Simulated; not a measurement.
The numbers below are computed, except where a source is named.
Np, 93 electrons, occupied as [Rn] 5f3.5 6d1.5 7s2 (fractional occupations, a model configuration). Level of theory: Dirac Kohn-Sham, PBE, spin-unpolarised, spherical densities, finite nucleus; open shells fill j = l - 1/2 first; Fermi nuclear charge, rms radius 5.7436 fm (a radial shooting solver on a logarithmic mesh with Libxc functionals).

Unscreened Slater integrals over Kohn-Sham orbitals (eV). Large and small components are both included. Empty in this configuration: 5f7/2.

F0(6d3/2,6d3/2): 8.2264
F2(6d3/2,6d3/2): 4.1803
F0(6d3/2,7s1/2): 6.8999
G2(6d3/2,7s1/2): 2.6105
F0(6d3/2,5f5/2): 10.386
F2(6d3/2,5f5/2): 3.3714
G1(6d3/2,5f5/2): 2.1636
G3(6d3/2,5f5/2): 1.5463
F0(6d3/2,6p3/2): 9.8896
F2(6d3/2,6p3/2): 4.5354
G1(6d3/2,6p3/2): 5.0277
G3(6d3/2,6p3/2): 3.1105
F0(6d3/2,5f7/2): 10.335
F2(6d3/2,5f7/2): 3.4402
G3(6d3/2,5f7/2): 1.6376
G5(6d3/2,5f7/2): 1.2061
F0(7s1/2,7s1/2): 6.2158
F0(7s1/2,5f5/2): 7.8711
G3(7s1/2,5f5/2): 0.48872
F0(7s1/2,6p3/2): 7.6457
G1(7s1/2,6p3/2): 0.84065
F0(7s1/2,5f7/2): 7.8485
G3(7s1/2,5f7/2): 0.52556
F0(5f5/2,5f5/2): 18.349
F2(5f5/2,5f5/2): 8.9865
F4(5f5/2,5f5/2): 5.8153
F0(5f5/2,6p3/2): 14.890
F2(5f5/2,6p3/2): 6.6323
G2(5f5/2,6p3/2): 4.5004
G4(5f5/2,6p3/2): 3.2940
F0(5f5/2,5f7/2): 18.077
F2(5f5/2,5f7/2): 8.8337
F4(5f5/2,5f7/2): 5.7103
G2(5f5/2,5f7/2): 8.8238
G4(5f5/2,5f7/2): 5.7052
G6(5f5/2,5f7/2): 4.1673
F0(6p3/2,6p3/2): 13.319
F2(6p3/2,6p3/2): 7.2636
F0(6p3/2,5f7/2): 14.752
F2(6p3/2,5f7/2): 6.6548
G2(6p3/2,5f7/2): 4.6365
G4(6p3/2,5f7/2): 3.3736
F0(5f7/2,5f7/2): 17.816
F2(5f7/2,5f7/2): 8.6927
F4(5f7/2,5f7/2): 5.6146
F6(5f7/2,5f7/2): 4.0991

Time and hardware: the calculation behind this took 0.19 s of wall time on one thread (processor not recorded).
